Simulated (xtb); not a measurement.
xtb input (GFN2-xTB):

```bash
xtb mol.xyz --gfn 2 --sp --chrg 1 --uhf 2
```
mol.xyz:
```
4

Sn    -0.00000000    -0.00000000    -0.00000000
H      0.62512032    -0.47874728     1.49682175
H     -0.36569028     1.62694844    -0.28241660
H     -0.25943004    -1.14820116    -1.21440515
```

Output:

```
-----------------------------------------------------------
     |                   =====================                   |
     |                           x T B                           |
     |                   =====================                   |
     |                         S. Grimme                         |
     |          Mulliken Center for Theoretical Chemistry        |
     |                    University of Bonn                     |
      -----------------------------------------------------------

   xtb is free software: you can redistribute it and/or modify it under
   the terms of the GNU Lesser General Public License as published by
   the Free Software Foundation, either version 3 of the License, or
   (at your option) any later version.

   xtb is distributed in the hope that it will be useful,
   but WITHOUT ANY WARRANTY; without even the implied warranty of
   MERCHANTABILITY or FITNESS FOR A PARTICULAR PURPOSE.  See the
   GNU Lesser General Public License for more details.

   Cite this work as:
   * C. Bannwarth, E. Caldeweyher, S. Ehlert, A. Hansen, P. Pracht,
     J. Seibert, S. Spicher, S. Grimme, WIREs Comput. Mol. Sci., 2020, 11,
     e01493. DOI: 10.1002/wcms.1493

   for GFN2-xTB:
   * C. Bannwarth, S. Ehlert and S. Grimme., J. Chem. Theory Comput., 2019,
     15, 1652-1671. DOI: 10.1021/acs.jctc.8b01176
   for GFN1-xTB:
   * S. Grimme, C. Bannwarth, P. Shushkov, J. Chem. Theory Comput., 2017,
     13, 1989-2009. DOI: 10.1021/acs.jctc.7b00118
   for GFN0-xTB:
   * P. Pracht, E. Caldeweyher, S. Ehlert, S. Grimme, ChemRxiv, 2019, preprint.
     DOI: 10.26434/chemrxiv.8326202.v1
   for GFN-FF:
   * S. Spicher and S. Grimme, Angew. Chem. Int. Ed., 2020, 59, 15665-15673.
     DOI: 10.1002/anie.202004239

   for ALPB and GBSA implicit solvation:
   * S. Ehlert, M. Stahn, S. Spicher, S. Grimme, J. Chem. Theory Comput.,
     2021, 17, 4250-4261. DOI: 10.1021/acs.jctc.1c00471

   for ddCOSMO and CPCM-X implicit solvation:
   * M. Stahn, S. Ehlert, S. Grimme, J. Phys. Chem. A,
     2023, XX, XXXX-XXXX. DOI: 10.1021/acs.jpca.3c04382

   for DFT-D4:
   * E. Caldeweyher, C. Bannwarth and S. Grimme, J. Chem. Phys., 2017,
     147, 034112. DOI: 10.1063/1.4993215
   * E. Caldeweyher, S. Ehlert, A. Hansen, H. Neugebauer, S. Spicher,
     C. Bannwarth and S. Grimme, J. Chem. Phys., 2019, 150, 154122.
     DOI: 10.1063/1.5090222
   * E. Caldeweyher, J.-M. Mewes, S. Ehlert and S. Grimme, Phys. Chem. Chem. Phys.
     2020, 22, 8499-8512. DOI: 10.1039/D0CP00502A

   for sTDA-xTB:
   * S. Grimme and C. Bannwarth, J. Chem. Phys., 2016, 145, 054103.
     DOI: 10.1063/1.4959605

   in the mass-spec context:
   * V. Asgeirsson, C. Bauer and S. Grimme, Chem. Sci., 2017, 8, 4879.
     DOI: 10.1039/c7sc00601b
   * J. Koopman and S. Grimme, ACS Omega 2019, 4, 12, 15120-15133.
     DOI: 10.1021/acsomega.9b02011

   for metadynamics refer to:
   * S. Grimme, J. Chem. Theory Comput., 2019, 155, 2847-2862
     DOI: 10.1021/acs.jctc.9b00143

   for SPH calculations refer to:
   * S. Spicher and S. Grimme, J. Chem. Theory Comput., 2021, 17, 1701-1714
     DOI: 10.1021/acs.jctc.0c01306

   for ONIOM refer to:
   * C. Plett, A. Katbashev, S. Ehlert, S. Grimme, M. Bursch,
     Phys. Chem. Chem. Phys., 2023, 25, 17860-17868. DOI: 10.1039/D3CP02178E

   for DIPRO refer to:
   * J. Kohn, N. Gildemeister, S. Grimme, D. Fazzi, A. Hansen,
     J. Chem. Phys., 2023, just accepted.

   for PTB refer to:
   * S. Grimme, M. Mueller, A. Hansen, J. Chem. Phys., 2023, 158, 124111.
     DOI: 10.1063/5.0137838

   with help from (in alphabetical order)
   P. Atkinson, C. Bannwarth, F. Bohle, G. Brandenburg, E. Caldeweyher
   M. Checinski, S. Dohm, S. Ehlert, S. Ehrlich, I. Gerasimov, C. Hölzer
   A. Katbashev, J. Kohn, J. Koopman, C. Lavigne, S. Lehtola, F. März, M. Müller,
   F. Musil, H. Neugebauer, J. Pisarek, C. Plett, P. Pracht, F. Pultar,
   J. Seibert, P. Shushkov, S. Spicher, M. Stahn, M. Steiner, T. Strunk,
   J. Stückrath, T. Rose, and J. Unsleber

   ID    Z sym.   atoms
    1   50 Sn     1
    2    1 H      2-4

           -------------------------------------------------
          |                Calculation Setup                |
           -------------------------------------------------

           -------------------------------------------------
          |                 G F N 2 - x T B                 |
           -------------------------------------------------

        Reference                      10.1021/acs.jctc.8b01176
      * Hamiltonian:
        H0-scaling (s, p, d)           1.850000    2.230000    2.230000
        zeta-weighting                 0.500000
      * Dispersion:
        s8                             2.700000
        a1                             0.520000
        a2                             5.000000
        s9                             5.000000
      * Repulsion:
        kExp                           1.500000    1.000000
        rExp                           1.000000
      * Coulomb:
        alpha                          2.000000
        third order                    shell-resolved
        anisotropic                    true
        a3                             3.000000
        a5                             4.000000
        cn-shift                       1.200000
        cn-exp                         4.000000
        max-rad                        5.000000

          ...................................................
          :                      SETUP                      :
          :.................................................:
          :  # basis functions                  13          :
          :  # atomic orbitals                  12          :
          :  # shells                            6          :
          :  # electrons                         6          :
          :  max. iterations                   250          :
          :  Hamiltonian                  GFN2-xTB          :
          :  restarted?                      false          :
          :  GBSA solvation                  false          :
          :  PC potential                    false          :
          :  electronic temp.          300.0000000     K    :
          :  accuracy                    1.0000000          :
          :  -> integral cutoff          0.2500000E+02      :
          :  -> integral neglect         0.1000000E-07      :
          :  -> SCF convergence          0.1000000E-05 Eh   :
          :  -> wf. convergence          0.1000000E-03 e    :
          :  Broyden damping             0.4000000          :
          :  net charge                          1          :
          :  unpaired electrons                  2          :
          ...................................................

 iter      E             dE          RMSdq      gap      omega  full diag
   1     -2.7953253 -0.279533E+01  0.864E+00    0.90       0.0  T
   2     -2.9493331 -0.154008E+00  0.329E+00    0.58       1.0  T
   3     -2.9510828 -0.174967E-02  0.278E+00    0.43       1.0  T
   4     -2.9511619 -0.791500E-04  0.173E-01    0.34       1.0  T
   5     -2.9512156 -0.536874E-04  0.867E-02    0.31       1.0  T
   6     -2.9512220 -0.644300E-05  0.203E-02    0.29       2.5  T
   7     -2.9512220  0.546602E-07  0.138E-02    0.29       3.6  T
   8     -2.9512220 -0.430468E-07  0.519E-03    0.29       9.6  T
   9     -2.9512220 -0.154676E-07  0.513E-04    0.29      97.4  T
  10     -2.9512220 -0.707816E-09  0.691E-05    0.29     723.7  T

   *** convergence criteria satisfied after 10 iterations ***

         #    Occupation            Energy/Eh            Energy/eV
      -------------------------------------------------------------
         1        2.0000           -1.0325850             -28.0981
         2        1.5000           -0.7063481             -19.2207
         3        1.5000           -0.7063481             -19.2207
         4        0.9965           -0.5258707             -14.3097 (HOMO)
         5        0.0035           -0.5151282             -14.0174 (LUMO)
         6                         -0.4194516             -11.4139
         7                         -0.4194516             -11.4139
         8                         -0.3503132              -9.5325
         9                         -0.3503132              -9.5325
       ...                                ...                  ...
        12                          0.3313846               9.0174
      -------------------------------------------------------------
                  HL-Gap            0.0107425 Eh            0.2923 eV
             Fermi-level           -0.6134238 Eh          -16.6921 eV

 transition dipole moment (au) for excitation:           3           4
     X       Y       Z
   0.0000   0.0000  -0.0000  total (au/Debye):    0.000   0.000
 dE (eV)             :    4.911
 oscillator strength :  0.67933E-16

 SCC (total)                   0 d,  0 h,  0 min,  0.004 sec
 SCC setup                      ...        0 min,  0.000 sec (  3.627%)
 Dispersion                     ...        0 min,  0.000 sec (  0.998%)
 classical contributions        ...        0 min,  0.000 sec (  0.656%)
 integral evaluation            ...        0 min,  0.000 sec ( 11.011%)
 iterations                     ...        0 min,  0.002 sec ( 52.887%)
 molecular gradient             ...        0 min,  0.000 sec ( 11.397%)
 printout                       ...        0 min,  0.001 sec ( 18.911%)

         :::::::::::::::::::::::::::::::::::::::::::::::::::::
         ::                     SUMMARY                     ::
         :::::::::::::::::::::::::::::::::::::::::::::::::::::
         :: total energy              -2.941725401726 Eh    ::
         :: gradient norm              0.007738705708 Eh/a0 ::
         :: HOMO-LUMO gap              0.292318880920 eV    ::
         ::.................................................::
         :: SCC energy                -2.951221995237 Eh    ::
         :: -> isotropic ES            0.127523416878 Eh    ::
         :: -> anisotropic ES         -0.002840091570 Eh    ::
         :: -> anisotropic XC          0.001046596033 Eh    ::
         :: -> dispersion             -0.000405008641 Eh    ::
         :: repulsion energy           0.009496593511 Eh    ::
         :: add. restraining           0.000000000000 Eh    ::
         :: total charge               1.000000000000 e     ::
         :::::::::::::::::::::::::::::::::::::::::::::::::::::

           -------------------------------------------------
          |                Property Printout                |
           -------------------------------------------------

    * Orbital Energies and Occupations

         #    Occupation            Energy/Eh            Energy/eV
      -------------------------------------------------------------
         1        2.0000           -1.0325850             -28.0981
         2        1.5000           -0.7063481             -19.2207
         3        1.5000           -0.7063481             -19.2207
         4        0.9965           -0.5258707             -14.3097 (HOMO)
         5        0.0035           -0.5151282             -14.0174 (LUMO)
         6                         -0.4194516             -11.4139
         7                         -0.4194516             -11.4139
         8                         -0.3503132              -9.5325
         9                         -0.3503132              -9.5325
        10                         -0.1577559              -4.2928
        11                          0.3313846               9.0174
        12                          0.3313846               9.0174
      -------------------------------------------------------------
                  HL-Gap            0.0107425 Eh            0.2923 eV
             Fermi-level           -0.6134238 Eh          -16.6921 eV

     #   Z          covCN         q      C6AA      α(0)
Note: The following floating-point exceptions are signalling: IEEE_DENORMAL
normal termination of xtb
     1  50 Sn       2.786     0.015   401.746    39.622
     2   1 H        0.929     0.328     0.631     1.242
     3   1 H        0.929     0.328     0.631     1.242
     4   1 H        0.929     0.328     0.631     1.242

 Mol. C6AA /au·bohr⁶  :        501.117743
 Mol. C8AA /au·bohr⁸  :      54141.821607
 Mol. α(0) /au        :         43.347273

Wiberg/Mayer (AO) data.
largest (>0.10) Wiberg bond orders for each atom

 ---------------------------------------------------------------------------
     #   Z sym  total        # sym  WBO       # sym  WBO       # sym  WBO
 ---------------------------------------------------------------------------
     1  50 Sn   1.384 --     2 H    0.461     3 H    0.461     4 H    0.461
     2   1 H    0.635 --     1 Sn   0.461
     3   1 H    0.635 --     1 Sn   0.461
     4   1 H    0.635 --     1 Sn   0.461
 ---------------------------------------------------------------------------

Topologies differ in total number of bonds
Writing topology from bond orders to xtbtopo.mol

molecular dipole:
                 x           y           z       tot (Debye)
 q only:       -0.000      -0.000      -0.000
   full:       -0.000      -0.000      -0.000       0.000
molecular quadrupole (traceless):
                xx          xy          yy          xz          yz          zz
 q only:       -3.988      -1.048       2.345       2.380       0.384       1.643
  q+dip:       -4.591      -1.207       2.700       2.740       0.442       1.891
   full:       -4.927      -1.295       2.897       2.940       0.474       2.030

           -------------------------------------------------
          | TOTAL ENERGY               -2.941725401726 Eh   |
          | GRADIENT NORM               0.007738705708 Eh/α |
          | HOMO-LUMO GAP               0.292318880920 eV   |
           -------------------------------------------------

------------------------------------------------------------------------
------------------------------------------------------------------------
 total:
 SCF:
```
